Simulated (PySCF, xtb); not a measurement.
CH₃ISSe, SMILES CS[Se]I.

GFN2-xTB run with xtb at its own geometry gives an orbital gap of 2.73 eV and a dipole moment of 4.99 D.

Coordinates come from a PBE0-D3(BJ)/def2-SVP optimisation. The structure was generated by enumeration, and PubChem lists no compound with its InChIKey, so it may never have been made. The def2 effective core potentials stand for the cores of I; spin–orbit coupling is left out. The values are those of a single conformer.

Problem. What does B3LYP/def2-TZVP (PySCF) give? (An estimate is asked for; the answer gives what the named calculation found.)

Solution. gap 3.47 eV (levels -6.45 and -2.98 eV), dipole 2.16 D.
